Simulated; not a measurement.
All-electron atom: Cn in [Rn] 5f14 6d9.5 7s2 7p0.5 (fractional occupations, a model configuration). Calculated with a radial shooting solver on a logarithmic mesh with Libxc functionals: scalar-relativistic Kohn-Sham, PBE, spin-polarised, spherical densities, finite nucleus; open shells are filled with parallel spins first (spin-orbit coupling, left out, can overturn this in heavy ions); Fermi nuclear charge, rms radius 6.07 fm (estimated from 0.836 A^(1/3) + 0.57 fm).

Unscreened Slater integrals over Kohn-Sham orbitals (hartree). They are taken over the spin-up orbitals.

\begin{tabular}{lr}
integral & value \\ \hline
F0(7p,7p) & 0.20401 \\
F2(7p,7p) & 0.10366 \\
F0(7p,6d) & 0.26304 \\
F2(7p,6d) & 0.075568 \\
G1(7p,6d) & 0.037382 \\
G3(7p,6d) & 0.027495 \\
F0(7p,7s) & 0.25207 \\
G1(7p,7s) & 0.10415 \\
F0(7p,6p) & 0.27026 \\
F2(7p,6p) & 0.046987 \\
G0(7p,6p) & 0.0061773 \\
G2(7p,6p) & 0.0084980 \\
F0(6d,6d) & 0.52706 \\
F2(6d,6d) & 0.27671 \\
F4(6d,6d) & 0.18423 \\
F0(6d,7s) & 0.42516 \\
G2(6d,7s) & 0.14889 \\
F0(6d,6p) & 0.61276 \\
F2(6d,6p) & 0.29621 \\
G1(6d,6p) & 0.32963 \\
G3(6d,6p) & 0.20743 \\
F0(7s,7s) & 0.37496 \\
F0(7s,6p) & 0.45947 \\
G1(7s,6p) & 0.050911 \\
F0(6p,6p) & 0.77183 \\
F2(6p,6p) & 0.42295 \\
\end{tabular}

Derived for the open shells (J is the average intra-shell exchange parameter used in DFT+U). 6d: Racah B = F2/49 - 5 F4/441 = 0.003558 hartree, C = 35 F4/441 = 0.01462 hartree, C/B = 4.11, F4/F2 = 0.666, J = (F2 + F4)/14 = 0.03292 hartree. 7p: J = F2/5 = 0.02073 hartree.

Run time: the calculation behind this took 0.5 s on one thread (processor not recorded).
